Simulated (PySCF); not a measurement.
PySCF input file for Al(H)3(OMe2) (C2H9AlO), SMILES COC.[AlH3] (of its parts, which are bonded in the computed structure), neutral, multiplicity 1, PBE/pcSseg-1. The structure is a stationary point at PBE0-D3(BJ)/def2-SVP.

```python
import numpy as np
from pyscf import gto, scf, dft
from pyscf.prop.nmr import rks as nmr

mol = gto.M(
    atom='''
    Al   -1.54504530    0.02661035    0.00000000
    H    -1.87565123   -0.71176566    1.38429175
    H    -1.87565123   -0.71176566   -1.38429174
    H    -1.60959135    1.63353365    0.00000001
    C     1.15951547    0.04863943   -1.19285822
    O     0.44146108   -0.22605077    0.00000000
    C     1.15951547    0.04863943    1.19285822
    H     1.40087371    1.12220481   -1.26029695
    H     0.51412657   -0.24084467   -2.03114122
    H     2.08530391   -0.54696210   -1.21132962
    H     2.08530391   -0.54696210    1.21132961
    H     1.40087372    1.12220482    1.26029695
    H     0.51412658   -0.24084468    2.03114123
    ''',
    basis='pcSseg-1',
    charge=0,
    spin=0,
    max_memory=1600,
    verbose=3,
)
mf = dft.RKS(mol, xc='pbe')
mf.grids.level = 3
mf.conv_tol = 1e-10
mf.max_cycle = 100
mf.kernel()
n = nmr.NMR(mf)
n.verbose = 2
n.max_cycle_cphf = 60
sigma = n.kernel()
print('atom   isotropic/ppm   span/ppm')
for i, s in enumerate(sigma):
    w = np.linalg.eigvalsh((s + s.T) / 2)
    print(f'{mol.atom_symbol(i):2s}{i + 1:3d} {w.mean():14.3f} {w[2] - w[0]:11.3f}')
```

It prints:

```
converged SCF energy = -398.882928375005
atom   isotropic/ppm   span/ppm
Al  1        380.422      91.156
H   2         26.851       6.920
H   3         26.851       6.920
H   4         26.796       6.542
C   5        115.091      98.275
O   6        322.317      62.652
C   7        115.091      98.275
H   8         27.898       8.426
H   9         26.931       9.281
H  10         27.973       9.177
H  11         27.973       9.177
H  12         27.898       8.426
H  13         26.931       9.281
```

The run converged.
